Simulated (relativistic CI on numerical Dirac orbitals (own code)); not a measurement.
# Radial parameters of Cm44+

Calculated at this level of theory: Dirac-Coulomb-Breit CI, separate exchange-only KLI orbitals for each configuration, model QED, unscaled Slater integrals (own radial code, finite nucleus).

Slater integrals F^k, G^k are unscaled and averaged over j, outside the closed core [Ar] 3d10 4p6 4d10; ζ comes from projecting the Hamiltonian with its Breit term on Σ l·s of the shell.

- 4s²4f⁶: F^2(4f,4f) = 365120, F^4(4f,4f) = 239070, F^6(4f,4f) = 175190, ζ(4f) = 40508 cm⁻¹; <r>(4f) = 0.2902, <r^2>(4f) = 0.09589 (bohr units).
- 4s²4f⁵5s: F^2(4f,4f) = 367580, F^4(4f,4f) = 240770, F^6(4f,4f) = 176470, ζ(4f) = 41135, G^3(4f,5s) = 48327 cm⁻¹; <r>(4f) = 0.2886, <r^2>(4f) = 0.09478, <r>(5s) = 0.5177, <r^2>(5s) = 0.2994 (bohr units).
- 4s²4f⁵5p: F^2(4f,4f) = 367760, F^4(4f,4f) = 240910, F^6(4f,4f) = 176570, ζ(4f) = 41200, F^2(4f,5p) = 148530, G^2(4f,5p) = 42151, G^4(4f,5p) = 40955, ζ(5p) = 666020 cm⁻¹; <r>(4f) = 0.2885, <r^2>(4f) = 0.0947, <r>(5p) = 0.5501, <r^2>(5p) = 0.3396 (bohr units).

Averages of the first 5 configurations, taken without configuration mixing, which lowers the lowest level and can move excited configurations by several eV; other configurations of the list can lie among them:

```
Configuration  Parity  States  Average energy above the lowest level (eV)
       4s²4f⁶    even    3003                                        74.9
     4s²4f⁵5s     odd    4004                                       462.1
     4s²4f⁵5p    even   12012                                       625.6
        4s4f⁷     odd    6864                                      1287.2
     4s²4f⁵6s     odd    4004                                      1123.5
```

The calculation behind this took 1.5 s (wall time) on one thread (processor not recorded).
